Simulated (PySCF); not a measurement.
## 19F chemical shifts

PySCF calculation with NMR shieldings at PBE0/pcSseg-1/GIAO and geometry: GFN2-xTB; non-relativistic, in vacuum, single conformer, equivalent nuclei averaged.

Shieldings were converted by a linear fit to measured shifts: 19F: δ = 146.13 − 0.903σ +14.6 on sp3 carbon (rms 6.0 ppm, 223 shifts, 7.0 ppm with the 5 outliers that the fit left out vs CFCl3, solution or neat liquid). Occasional misses reach two or three times the rms, and more in compound classes unlike the fitted ones.

(1) Give the 19F shifts of `C[C@@H](F)C(F)(F)CF`, `CC(C)(F)C(F)(F)F`.

(2) Order these by 19F shift, lowest first.
A. C=C(CCF)[SiH2]O
B. C/C(=C/O[SiH3])CF
C. O=COC[Si]([SiH3])([SiH3])CF
D. CSc1snnc1C(F)(F)F
E. CC(C)(C)C(F)F

Results:

(1) 
```tsv
compound	environment	δ (ppm)
[CH3:1][C@@H:2]([F:3])[C:4]([F:5])([F:6])[CH2:7][F:8]	F6: fluorine of a CF2 group	-119.2
[CH3:1][C@@H:2]([F:3])[C:4]([F:5])([F:6])[CH2:7][F:8]	F5: fluorine of a CF2 group	-134.4
[CH3:1][C@@H:2]([F:3])[C:4]([F:5])([F:6])[CH2:7][F:8]	F3: fluorine on an sp3 carbon	-198.5
[CH3:1][C@@H:2]([F:3])[C:4]([F:5])([F:6])[CH2:7][F:8]	F8: fluorine on an sp3 carbon	-239.2
[CH3:1][C:2]([CH3:3])([F:4])[C:5]([F:6])([F:7])[F:8]	F6/7/8: fluorine of a CF3 group (×3)	-85.1
[CH3:1][C:2]([CH3:3])([F:4])[C:5]([F:6])([F:7])[F:8]	F4: fluorine on an sp3 carbon	-169.7
```

(2) C (-250.3 ppm, fluorine on an sp3 carbon), B (-224.8 ppm, fluorine on an sp3 carbon), A (-213.7 ppm, fluorine on an sp3 carbon), E (-130.7 ppm, fluorine of a CF2 group), D (-62.3 ppm, fluorine of a CF3 group).

Time and hardware: 7 timed runs behind this (PBE0/pcSseg-1 NMR shielding; inputs of 14 to 20 atoms) took 21 s to 1.9 min of wall time each (median 35 s), on one thread of various AMD EPYC and Arm Neoverse processors (where recorded). Some hosts were shared with other jobs.
